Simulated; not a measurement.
Two structures of CH$_{5}$Cl$_{2}$In, closed shell, reached by relaxing down either side of one saddle point (PBE0-D4/def2-TZVP). Energies are electronic, without zero-point energy. Basis: def2-TZVPP and def2-QZVPP; cores frozen in the correlated methods. Filled d shells of the heavier atoms are correlated. Core potentials replace the inner electrons of the atoms past krypton. The def2 sets are not built for correlating such inner shells, so the correlated values are less sure here. Extrapolation: Hartree–Fock as exp(−7.88 √X), correlation as X^−2.97. First:

In1  (-0.514, 0.740, -0.264)
C2  (1.515, 0.107, -0.257)
Cl3  (-2.006, 0.312, -1.998)
Cl4  (-1.489, 2.032, 1.405)
H5  (-1.404, -1.488, 1.277)
H6  (-1.660, -1.685, 0.600)
H7  (1.895, 0.106, -1.278)
H8  (2.102, 0.779, 0.367)
H9  (1.562, -0.904, 0.148)
(Å)

Second:

```json
{"atom": "In1", "x (Å)": "-1.6724", "y (Å)": "0.4204", "z (Å)": "0.0104"}
{"atom": "C2", "x (Å)": "1.3192", "y (Å)": "-0.5005", "z (Å)": "0.0758"}
{"atom": "Cl3", "x (Å)": "-1.6554", "y (Å)": "0.7040", "z (Å)": "-2.2904"}
{"atom": "Cl4", "x (Å)": "-1.2080", "y (Å)": "2.4006", "z (Å)": "1.1229"}
{"atom": "H5", "x (Å)": "0.8340", "y (Å)": "-1.3445", "z (Å)": "0.5679"}
{"atom": "H6", "x (Å)": "-2.1289", "y (Å)": "-1.0157", "z (Å)": "0.7840"}
{"atom": "H7", "x (Å)": "0.9536", "y (Å)": "-0.3887", "z (Å)": "-0.9477"}
{"atom": "H8", "x (Å)": "1.1669", "y (Å)": "0.4184", "z (Å)": "0.6468"}
{"atom": "H9", "x (Å)": "2.3909", "y (Å)": "-0.6938", "z (Å)": "0.0304"}
```

(1) Which bonds change from the first to the second?

(2) Give the saddle point's structure and its height above each. (An estimate is asked for; the value comes from the calculation.)

The T1 diagnostic stays at or below 0.013.

## Answers

(1) CH₃Cl₂In ([CH3][In]([Cl])[Cl]) + H₂ → InHCl₂ ([Cl][InH][Cl]) + CH₄; bonds formed: In1–H6, C2–H5; bonds broken: In1–C2, H5–H6.

(2) Computed: 50.02 kcal/mol above the first and 59.05 kcal/mol above the second (CCSD(T) at an estimated basis limit (MP2 extrapolated from triple and quadruple zeta, plus CCSD(T) − MP2 in triple zeta)).
```xyz
9
angstrom
In -1.0570 0.5429 -0.1237
C 1.1368 -0.2501 -0.0237
Cl -1.9038 0.5121 -2.2651
Cl -1.4519 2.2320 1.3909
H -0.1235 -0.9297 0.4555
H -1.1589 -1.2023 0.7113
H 1.4295 -0.2366 -1.0747
H 1.6368 0.5375 0.5426
H 1.4920 -1.2057 0.3871
```

Labels in which every atom is bracketed show which atoms are joined, not bond orders.

For scale, one of the runs: CCSD(T)/def2-TZVPP, 235 basis functions, launched by `dft run in.yaml --threads 8 --pin off --events-out ev --progress --plain --max-ram 19148MiB`. Hardware: 8 CPU threads of an Arm Neoverse V1, shared host. Wall time 98 s; peak host memory 4.4 GiB.
